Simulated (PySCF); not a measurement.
A series of related compounds: Al(NH3)F3 ([NH3]->[Al]([F])([F])[F], AlF3H3N); SMILES CC[N](C)(C)->[Al]([F])([F])[F], C4H11AlF3N; Al(NH2tBu)F3, C4H11AlF3N; Al(IMe)F3 (SMILES Cn1cc[n+](C)[c-]1->[Al]([F])([F])[F]); Al(OEt2)F3 (SMILES CC[O](CC)->[Al]([F])([F])[F]).

- structure optimised with PBE0-D3(BJ)/def2-SVP
- GIAO B3LYP/pcSseg-1 (pcSseg-2 on Al) shieldings
- code: PySCF 2.14.0 with density-fitted response routines
- relativity neglected, averaged over atoms made equivalent by symmetry, fast rotation or ring inversion, a single conformation, isolated molecule

δ = σ(ref) − σ, references computed at the same level: ²⁷Al (571.15 ppm) vs [Al(H2O)6]3+; ¹⁹F (171.94 ppm) against CFCl3.

Task: How does the ²⁷Al shift change along the series?

Result: 
| compound | change | δ (ppm) | HOMO–LUMO gap (eV) |
| --- | --- | --- | --- |
| Al(NH3)F3 | base | 67.6 | 9.10 |
| Al(NMe2Et)F3 | donor: NH3 to NMe2Et | 66.6 | 9.38 |
| Al(NH2tBu)F3 | donor: NH3 to NH2tBu | 68.2 | 9.20 |
| Al(IMe)F3 | donor: NH3 to IMe | 69.6 | 6.88 |
| Al(OEt2)F3 | donor: NH3 to OEt2 | 61.3 | 9.44 |

Task: How does the ¹⁹F shift change along the series?

Result: 
| compound | change | δ (ppm) | HOMO–LUMO gap (eV) |
| --- | --- | --- | --- |
| Al(NH3)F3 | base | -194.5 | 9.10 |
| Al(NMe2Et)F3 | donor: NH3 to NMe2Et | -202.9 | 9.38 |
| Al(NH2tBu)F3 | donor: NH3 to NH2tBu | -188.9 | 9.20 |
| Al(IMe)F3 | donor: NH3 to IMe | -185.5 | 6.88 |
| Al(OEt2)F3 | donor: NH3 to OEt2 | -201.8 | 9.44 |

Run times: 5 timed runs behind this (B3LYP/pcSseg-1 Al:pcSseg-2 NMR shielding; inputs of 8 to 20 atoms) took 4.8 to 34 s of wall time each (median 22 s), on 1 to 2 threads of AMD EPYC 7B13 or Intel Xeon 6975P-C (where recorded). Some hosts were shared with other jobs, which can slow a run.
